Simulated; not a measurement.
Reactions of CH$_{6}$BFO$_{2}$Si (`B[Si](O)(F)OC`).

Calculated with an electronic-structure code (gas phase, PBE0-D4/def2-TZVP geometries, no zero-point term in ΔE). CCSD(T)/CBS is the MP2 limit (def2-TZVPP, def2-QZVPP) plus CCSD(T) − MP2 in def2-TZVPP, frozen cores. This one scheme is used for every species. One conformer a species, not always the lowest.

(1) Order these by ΔE at CCSD(T)/CBS, lowest first. (An estimate is asked.)
A. `B[Si](O)(F)OC` → `BF` + `CO[Si]O`
B. `B[Si](O)(F)OC` → `CO[Si]F` + `BO`
C. `B[Si](O)(F)OC` + H–F → `B[Si](O)(F)F` + CH₃OH
D. `B[Si](O)(F)OC` + H₂ → `B[SiH](F)OC` + H₂O
E. `B[Si](O)(F)OC` + `N=CO` → `BN=CO` + `CO[SiH](O)F`
F. `B[Si](O)(F)OC` + SiH₄ → `B[Si](O)(F)[SiH3]` + CH₃OH
G. `B[Si](O)(F)OC` + `[BH2][AlH][OH]` → `B[O][AlH][BH2]` + `CO[SiH](O)F`
H. `B[Si](O)(F)OC` + `O[SiH](O)F` → `BO[SiH](O)F` + `CO[SiH](O)F`

Largest T1 diagnostic: 0.015, for `BN=CO`.

Results:

(1) G (-170.8 kJ/mol), H (-160.0 kJ/mol), E (-133.9 kJ/mol), C (-39.1 kJ/mol), B (+83.0 kJ/mol), D (+100.2 kJ/mol), A (+123.8 kJ/mol), F (+135.4 kJ/mol).

Wall-clock times of runs on species here: PBE0-D4/def2-TZVP vibrational analysis (18 runs), 0.15 s to 2.1 min each. They ran on 2 to 4 threads of various Arm Neoverse processors (where recorded). Some shared hosts; development build.
